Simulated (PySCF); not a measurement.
# Löwdin shares of the frontier orbitals

Species: mer-W(CNMe)3(CO)3, C9H9N3O3W (singlet state).
Geometry (PBE0-D3(BJ)/def2-SVP, Å), atoms numbered from 1 in this order:
```
atom  x, y, z in Å
W1    -0.7931    0.0028   -0.0008
C2    -0.7885    0.0006    2.0953
N3    -0.7935   -0.0012    3.2729
C4    -0.8342   -0.0016    4.6710
H5    -1.8760    0.0049    5.0299
H6    -0.3248    0.8879    5.0752
H7    -0.3366   -0.8980    5.0744
C8    -0.7844    0.0017   -2.0970
N9    -0.7876   -0.0020   -3.2746
C10   -0.8386   -0.0062   -4.6725
H11   -1.8811    0.0580   -5.0236
H12   -0.3951   -0.9310   -5.0749
H13   -0.2824    0.8508   -5.0847
C14    1.3180   -0.0036   -0.0024
N15    2.4943   -0.0073   -0.0055
C16    3.8936   -0.0043   -0.0042
H17    4.2821   -0.5688    0.8583
H18    4.2776    1.0264    0.0545
H19    4.2841   -0.4679   -0.9240
C20   -2.8336    0.0052   -0.0019
O21   -3.9859    0.0036   -0.0028
C22   -0.7795    2.0594    0.0026
O23   -0.7683    3.2098    0.0070
C24   -0.7897   -2.0527   -0.0007
O25   -0.7868   -3.2030   -0.0010
```

Method: PySCF, TDDFT wB97X-D/def2-SVPD, vertical, gas phase, core orbitals frozen in the response, def2 core potentials past Kr. Spin–orbit coupling is left out.

Kohn–Sham orbitals with the atoms that hold most of them (Löwdin shares over 4%, at most four atoms; ? is withheld):

```json
{"orbital": "LUMO+2", "ε (eV)": "1.41", "atoms": "C14 14%, C20 14%, N15 11%, O21 10%"}
{"orbital": "LUMO+1", "ε (eV)": "1.21", "atoms": "C22 18%, C24 18%, O23 13%, O25 13%"}
{"orbital": "LUMO", "ε (eV)": "?", "atoms": "C22 16%, C24 16%, O23 12%, O25 12%"}
{"orbital": "HOMO", "ε (eV)": "-6.44", "atoms": "?"}
{"orbital": "HOMO-1", "ε (eV)": "-6.66", "atoms": "?"}
{"orbital": "HOMO-2", "ε (eV)": "-6.90", "atoms": "W1 46%, C20 8%, C22 8%, C24 8%"}
{"orbital": "HOMO-3", "ε (eV)": "-11.31", "atoms": "N9 18%, N3 18%, C8 11%, C2 10%"}
```

Question: Which atoms hold the HOMO-1, and with what shares?

Answer: W1 (bonded to 6 C) 46%; C22 (bonded to O and W) 8%; C24 (bonded to O and W) 8%; O25 (bonded to C) 6%. By element: tungsten 46%, carbon 16% or more, oxygen 6% or more.

Question: Give the leading atoms of the HOMO.

Answer: W1 (bonded to 6 C) 46%; C20 (bonded to O and W) 9%; O21 (bonded to C) 7%; N3 (bonded to 2 C) 6%.

Question: What is the LUMO energy, and the HOMO–LUMO gap?

Answer: ε(LUMO) = 1.14 eV; the gap is 7.57 eV (0.2783 hartree).

Question: The HOMO–LUMO gap is 7.57 eV. Where does the response calculation put the lowest singlet, and from which orbitals?

Answer: S1 is at 3.23 eV (f = 0.0000), 4.35 eV below the gap, made of HOMO-1→LUMO+1 (85%), HOMO-2→LUMO (9%). Its leading pair isn't HOMO and LUMO; the energies of that pair differ by 7.87 eV. 

Question: Give energy, strength and leading configuration of S1, S2 and S3, and follow the Löwdin shares of the leading atoms from the occupied to the empty orbital.

Answer: 
- S1 (3.23 eV, f 0.0000), HOMO-1→LUMO+1 (85%): W1 46% → at most 14%, C22 8% → 18%, C24 8% → 18%; the Löwdin share of tungsten is 46% in HOMO-1 and at most 14% in LUMO+1
- S2 (3.26 eV, f 0.012), HOMO→LUMO (89%): W1 46% → at most 12%, C20 9% → at most 12%, C22 at most 6% → 16%, C24 at most 6% → 16%; the Löwdin share of tungsten is 46% in HOMO and at most 12% in LUMO
- S3 (3.32 eV, f 0.012), HOMO→LUMO+1 (90%): W1 46% → at most 14%, C20 9% → at most 14%, C22 at most 6% → 18%, C24 at most 6% → 18%; the Löwdin share of tungsten is 46% in HOMO and at most 14% in LUMO+1

Orbitals of the list HOMO-3 to LUMO+2 that lie within 0.01 eV of each other are written together with a slash and their weights summed (≥ marks a lower bound); for degenerate orbitals outside that list single weights are arbitrary.

On Intel Xeon 6975P-C, 2 threads, shared host, this took 2.5 min wall, 5.5 min CPU (with the writing of density and orbital grids) and 3.7 GiB of memory at its peak.
